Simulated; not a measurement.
Question: The mean radii <r> (bohr) of the occupied orbitals of an atom or ion are listed with their occupations. Method: scalar-relativistic Kohn-Sham, r2SCAN, spin-polarised, spherical densities, finite nucleus; meta-GGA in the generalised Kohn-Sham scheme; Fermi nuclear charge, rms radius of each element as measured or else 0.836 A^(1/3) + 0.57 fm; computed with a radial shooting solver on a logarithmic mesh with Libxc functionals.

orbital  occ.      <r>
1s down     1  0.01181
1s up       1  0.01181
2s up       1  0.04949
2s down     1  0.04949
2p up       3  0.04751
2p down     3  0.04751
3s up       1   0.1280
3s down     1   0.1280
3p up       3   0.1346
3p down     3   0.1345
3d up       5   0.1232
3d down     5   0.1231
4s up       1   0.2746
4s down     1   0.2747
4p up       3   0.2998
4p down     3   0.2999
4d up       5   0.3099
4d down     5   0.3099
4f up       7   0.2994
4f down     7   0.2994
5s up       1   0.5573
5s down     1   0.5553
5p up       3   0.6302
5p down     3   0.6281
5d up       5   0.7190
5d down     5   0.7179
6s up       1    1.157
6s down     1    1.169
6p up       3    1.381
6p down     3    1.395
5f up       7   0.9211
5f down     1   0.9310
6d up       1    1.770

Name the element and its charge. Open shells, if any, are filled with parallel spins first.

Answer: Z = 101, mendelevium, charge +6: Md6+ in [Rn] 5f8 6d1. The 1s radius gives Z: for a bare nucleus <r> = (2 gamma + 1)/(2Z) with gamma = sqrt(1 - (Z/c)^2), 0.01164 bohr for Z = 101, and screening makes it slightly larger (0.01181 here). The occupations add up to 95, and the charge is Z minus that.

Run time: the run behind this took 0.65 s on one thread (processor not recorded).
